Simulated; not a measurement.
Ca14+, configuration [He] 2s2 2p2. Calculated with a radial shooting solver on a logarithmic mesh with Libxc functionals: scalar-relativistic Kohn-Sham, exchange-only LDA, spin-polarised, spherical densities, finite nucleus; open shells are filled with parallel spins first; Fermi nuclear charge, rms radius 3.4776 fm.

Normalised radial functions P(r) = r R(r), r in bohr:

```
   r/bohr * 1s down, o 2s up, + 2s down (the largest magnitude, 3.25, reaches the edge; | marks zero, & curves that meet)
 0.002753                             |&  *
  0.00303                             |&  *
 0.003336                             |&   *
 0.003701                             | &  *
 0.004074                             | &   *
 0.004485                             | &   *
 0.004936                             | &    *
 0.005434                             | &    *
 0.005981                             |  &    *
 0.006584                             |  &     *
 0.007306                             |  &     *
 0.008042                             |  &      *
 0.008852                             |  +o      *
 0.009744                             |   &       *
  0.01073                             |   &        *
  0.01181                             |   &         *
    0.013                             |    &         *
  0.01442                             |    &          *
  0.01587                             |    &           *
  0.01747                             |     &           *
  0.01923                             |     &            *
  0.02117                             |     &             *
   0.0233                             |      &             *
  0.02565                             |      &               *
  0.02846                             |      &                *
  0.03133                             |      &                 *
  0.03449                             |      +o                *
  0.03796                             |       &                 *
  0.04179                             |       &                  *
    0.046                             |      &                   *
  0.05063                             |      &                   *
  0.05618                             |      &                   *
  0.06185                             |     &                   *
  0.06808                             |    &                    *
  0.07494                             |   &                    *
  0.08249                             |  &                   *
   0.0908                             | &                   *
  0.09995                             |&                  *
   0.1109                            &|                 *
   0.1221                          &  |               *
   0.1344                        &    |             *
   0.1479                      &      |           *
   0.1628                    &        |         *
   0.1792                  &          |       *
   0.1973                 &           |     *
   0.2189               &             |   *
    0.241              o+             |  *
   0.2652              &              | *
    0.292              &              |*
   0.3214              &              |*
   0.3538               &             |*
   0.3894                &            *
   0.4321                  &          *
   0.4756                   &         *
   0.5236                     &       *
   0.5763                       &     *
   0.6344                        &    *
   0.6983                          &  *
   0.7686                           & *
   0.8529                            &*
   0.9388                            &*
    1.033                             &
    1.138                             &
```

1s down: eigenvalue -4558.3 eV, 0 radial nodes, <r> = 0.0766 bohr, 90 % of the charge inside 0.137 bohr. 2s up: eigenvalue -911.07 eV, 1 radial node at r = 0.103 bohr, <r> = 0.333 bohr, 90 % of the charge inside 0.511 bohr. 2s down: eigenvalue -894.42 eV, 1 radial node at r = 0.103 bohr, <r> = 0.336 bohr, 90 % of the charge inside 0.515 bohr.

The run behind this took 0.08 s (wall time) on one thread (processor not recorded).
